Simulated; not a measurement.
Calculated with an electronic-structure code (gas phase, PBE0-D4/def2-TZVP geometries, no zero-point term in ΔE). CCSD(T)/CBS adds triple-zeta CCSD(T) − MP2 to the extrapolated MP2 energy (def2 sets, frozen cores). Functionals use def2-TZVPP. One conformer a species, not always the lowest.

`F[Si](Cl)(Cl)S[SiH2]Cl` + `[OH][Al-]1([F])[O]C(C(F)(F)F)=CC(C(F)(F)F)=[O+]1` → `O[SiH2]S[Si](F)(Cl)Cl` + `FC(F)(F)C1=CC(C(F)(F)F)=[O+][Al-]([F])([Cl])[O]1`  (redistribution)

```json
{"level": "PBE-D4", "ΔE (kJ/mol)": "-23.9"}
{"level": "PBE0-D4", "ΔE (kJ/mol)": "-26.2"}
{"level": "B2PLYP", "ΔE (kJ/mol)": "-26.8"}
{"level": "PBE0", "ΔE (kJ/mol)": "-26.6"}
{"level": "HF/def2-TZVPP", "ΔE (kJ/mol)": "-34.5"}
{"level": "SCS-MP2/def2-TZVPP", "ΔE (kJ/mol)": "-26.8"}
{"level": "SCS-MP2/def2-QZVPP", "ΔE (kJ/mol)": "-26.0"}
{"level": "HF/CBS(def2)", "ΔE (kJ/mol)": "-34.4"}
```

**Question.** What does CCSD(T)/CBS give? (Estimate.)

**Answer.** Computed: -26.0 kJ/mol. The listed levels differ from it by 2.1, -0.2, -0.8, -0.6, -8.5, -0.8, 0.0, -8.4 kJ/mol.

Largest T1 diagnostic among the species: 0.015.

In def2-TZVPP, CCSD(T) changes the Hartree–Fock value by +6.7 kJ/mol (the triples alone add +0.4 kJ/mol) and MP2 changes it by +8.5 kJ/mol.

CCSD(T)/CBS has its own doubt, a few kJ/mol and more with outer-core shells, so smaller differences from it don't rank the levels.

Wall times of runs on species here (9 to 18 atoms): PBE0-D4/def2-TZVPP single point (4 runs), 2.2 to 10 s each; PBE-D4/def2-TZVPP single point (4 runs), 2.2 to 18 s each; PBE0-D4/def2-TZVP relaxation (4 runs), 22 s to 1.8 min each; CCSD(T)/def2-TZVPP single point (4 runs), 6.5 to 96 s each. They ran on one NVIDIA H100 GPU, with 2 to 11 threads of AMD EPYC 7R13. The hosts and some GPUs were shared with other jobs. The program was a development build.
